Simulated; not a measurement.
Q: No0.5+, 101.5 electrons, occupied as [Rn] 5f14 7s(up 1, down 0.5) (fractional occupations, a model configuration). Method: scalar-relativistic Kohn-Sham, PBE, spin-polarised, spherical densities, finite nucleus; Fermi nuclear charge, rms radius 5.9 fm (estimated from 0.836 A^(1/3) + 0.57 fm); computed with a radial shooting solver on a logarithmic mesh with Libxc functionals. Some entries of the table are withheld. Estimate them.

orbital,occ.,eigenvalue (Ry),<1/r> (bohr^-1),<r> (bohr)
1s up,1,-11020.49,149.8,0.01161
1s down,1,-11020.49,149.8,0.01161
2s up,1,-2147.327,35.39,0.04870
2s down,1,-2147.327,35.39,0.04870
2p up,3,-1709.537,27.63,0.04691
2p down,3,-1709.536,27.63,0.04691
3s down,1,-559.3555,12.89,0.1261
3s up,1,-559.3555,12.89,0.1261
3p down,3,-440.5867,10.75,0.1329
3p up,3,-440.5866,10.75,0.1329
3d up,5,-353.5908,9.832,0.1216
3d down,5,-353.5908,9.832,0.1216
4s up,1,-150.6293,5.651,0.2703
4s down,1,-150.6292,5.651,0.2703
4p up,3,-112.0084,4.814,0.2959
4p down,3,-112.0082,4.814,0.2959
4d up,5,-78.84864,4.337,0.3056
4d down,5,-78.84847,4.337,0.3056
4f up,7,-45.74827,3.996,0.2945
4f down,7,-45.74816,3.996,0.2945
5s down,1,-34.92932,2.627,0.5456
5s up,1,-34.92923,2.627,0.5456
5p down,3,-22.47335,2.217,0.6212
5p up,3,-22.47321,2.217,0.6212
5d up,5,-11.01836,1.864,0.7160
5d down,5,-11.01834,1.864,0.7160
6s up,1,-4.92545,1.103,1.206
6s down,1,-4.92415,1.104,1.206
6p up,3,-2.13328,0.8260,1.565
6p down,3,-2.12826,0.8275,1.562
5f up,7,-0.67436,1.279,1.058
5f down,7,-0.67274,1.281,1.055
7s up,1,-0.51423,0.3483,(1)
7s down,0.5,-0.48941,0.3480,(2)

A: 
(1) 7s up <r> (bohr): 3.569
(2) 7s down <r> (bohr): 3.578

Cost: the run behind this took 0.49 s (wall time) on one thread (processor not recorded).
